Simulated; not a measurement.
A search over several starts for the lowest SCF solution of Cu(AsH3)(OMe) (CH6AsCuO) at the given spin, in a small basis.

```yaml
crystal:
  periodic: [false, false, false]
  atoms:
    - {symbol: Cu, position_ang: [0.017532, -0.473698, 0.193927]}
    - {symbol: As, position_ang: [0.047248, -0.646590, 2.402329]}
    - {symbol: H, position_ang: [1.068951, 0.131961, 3.202723]}
    - {symbol: H, position_ang: [0.268952, -1.981779, 3.081190]}
    - {symbol: H, position_ang: [-1.158550, -0.231716, 3.218945]}
    - {symbol: O, position_ang: [-0.000012, -0.429818, -1.573884]}
    - {symbol: C, position_ang: [-0.049575, 0.659430, -2.421435]}
    - {symbol: H, position_ang: [-0.969628, 1.280651, -2.309770]}
    - {symbol: H, position_ang: [-0.034711, 0.329259, -3.483770]}
    - {symbol: H, position_ang: [0.809783, 1.362290, -2.310255]}
basis:
  gaussian: {orbitals: def2-SVP, initial_orbitals: start.molden}
hamiltonian: {xc: pbe0, dispersion: d4}
output: {orbitals: {seedname: orbitals}}
```

The file start.molden holds the orbitals of an earlier run on this structure, at another level or in another basis.

```sh
$ dft run in.yaml --threads 4 --pin off --events-out ev --progress --plain --max-ram 3916MiB
```

Output, abridged:

```
Functional definition: PBE0
1247 factors; integrals over basis functions are off by at most 1.2e-3 eV
mean field evaluation 1: about -108629.5544 eV, gradient 5.0e0 eV
mean field evaluation 2: about -108629.6383 eV, gradient 2.5e-1 eV
mean field evaluation 4: about -108629.8531 eV, gradient 4.9e-3 eV
mean field evaluation 8: about -108621.2181 eV, gradient 6.5e1 eV
mean field evaluation 16: about -108629.8514 eV, gradient 6.7e-1 eV
mean field -108629.85312911 eV, -3992.0734705356 hartree, gradient 3.4e-5 eV, S^2 0.000000; 1 other end points of the search recorded, 0 dependent functions left out
reference -108629.85316934 eV, -3992.0734720143 hartree; 41, 41 occupied and 80, 80 virtual orbitals, 1247 factors
Total energy: -108630.00955697 eV, -3992.0792191536 hartree
```

Hardware: 4 threads of Arm Neoverse N1 on a shared host. Wall time 4 s.
